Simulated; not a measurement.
Pulling on the O3–H4 bond in BeFHO (SMILES [OH][Be][F]) (multiplicity 1 held, fragments rigid). Energies count from the point at 0.954 Å.
Geometry at that point (charge 0, multiplicity 1):
```xyz
4

Be     0.0293     0.0148    -0.0256
F      0.9828     0.5280    -0.8951
O     -0.9986    -0.4674     0.8245
H     -0.9734    -1.0724     1.5614
```

R- and RO- levels are restricted; in cc, def2 and unpolarised 6-31G sets they are followed outwards from rest. Active spaces are followed from a long bond inwards. Levels need not reach the same state.

Frozen-core correlation.

Programs: an electronic-structure code (Gaussian basis) for Hartree–Fock, density functionals and correlated methods.

R-PBE/aug-cc-pVTZ gives 663.5 kJ/mol for the energy at R = 3.052 Å.

### Question
Predict the shift from PBE, with its sign, for: R-r2SCAN/aug-cc-pVTZ, R-B3LYP/aug-cc-pVTZ, R-wB97X-V/aug-cc-pVTZ, R-MP2/aug-cc-pVTZ, R-CCSD(T)/aug-cc-pVTZ, SC-NEVPT2 on CASSCF(4,3)/aug-cc-pVTZ, FIC-MRCISD+Q on CASSCF(4,3)/aug-cc-pVTZ.

### Answer
R-r2SCAN/aug-cc-pVTZ 47.8; R-B3LYP/aug-cc-pVTZ 56.9; R-wB97X-V/aug-cc-pVTZ 152.1; R-MP2/aug-cc-pVTZ -19.3; R-CCSD(T)/aug-cc-pVTZ -157.8; SC-NEVPT2 on CASSCF(4,3)/aug-cc-pVTZ -108.6; FIC-MRCISD+Q on CASSCF(4,3)/aug-cc-pVTZ -123.7 kJ/mol. 3 of 7 lie above PBE; the widest gap is to R-CCSD(T)/aug-cc-pVTZ. With the bond this far stretched, restricted coupled cluster ends too high or turns over (here it lies below both multireference values), which is a failure of the method and not the bond's true energy.

Doubts at one or more of the structures used: a restricted determinant that unrestricted orbitals would lower (R-PBE/aug-cc-pVTZ, R-r2SCAN/aug-cc-pVTZ, R-B3LYP/aug-cc-pVTZ, R-wB97X-V/aug-cc-pVTZ, R-MP2/aug-cc-pVTZ, R-CCSD(T)/aug-cc-pVTZ); other coupled-cluster roots lie near (R-CCSD(T)/aug-cc-pVTZ); T1 above 0.05 (R-CCSD(T)/aug-cc-pVTZ); active orbitals that take no part (SC-NEVPT2 on CASSCF(4,3)/aug-cc-pVTZ, FIC-MRCISD+Q on CASSCF(4,3)/aug-cc-pVTZ).

The program is a code for electronic structure.
